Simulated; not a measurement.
Someone proposes this structure and relaxes it. CH6F2Si2 (intended: SMILES F[SiH2][C@H](F)[SiH3]), every atom displaced at random, sigma 0.10 A.

```xyz
11

F      1.8755    -0.0952    -1.4255
Si     1.3625     0.7343    -0.1291
C     -0.1023    -0.2403     0.7881
F      0.4814    -1.3819     1.1671
Si    -1.4803    -0.7485    -0.2037
H      0.7512     2.0250    -0.7883
H      2.5574     0.8856     0.7236
H     -0.3251     0.3119     1.8059
H     -2.4090    -1.1371     0.4992
H     -1.7552     0.8626    -0.7895
H     -0.9561    -1.2163    -1.6478
```
Charge 0, spin multiplicity 1.

Problem. What does the optimisation end at, by PBE0/def2-TZVP, restricted as run?

Solution. After 12 energy evaluations the energy has fallen by 244.8 kJ/mol and the intended bonds are there. Against the start: Newly counted as bonds: Si5–H10 (1.74 → 1.49 Å). The end point (C1): minimum.

Final geometry:
```xyz
11

F      1.7586     0.0894    -1.5371
Si     1.4251     0.7573    -0.1221
C      0.0352    -0.1805     0.7275
F      0.5263    -1.3743     1.2845
Si    -1.4728    -0.5861    -0.3553
H      0.9664     2.1469    -0.3672
H      2.6560     0.7180     0.6999
H     -0.3108     0.4544     1.5575
H     -2.5270    -1.2106     0.4829
H     -1.9751     0.6937    -0.9228
H     -1.0819    -1.5080    -1.4479
```

Bonds are judged by distance (1.2 times the sum of covalent radii, 1.32 for bridging hydrogen, 1.5 where pieces are held stiffly; atoms across a flat four-ring of two O, N, S or halogen bridges, and doubly bridged s-block atoms, are not joined).
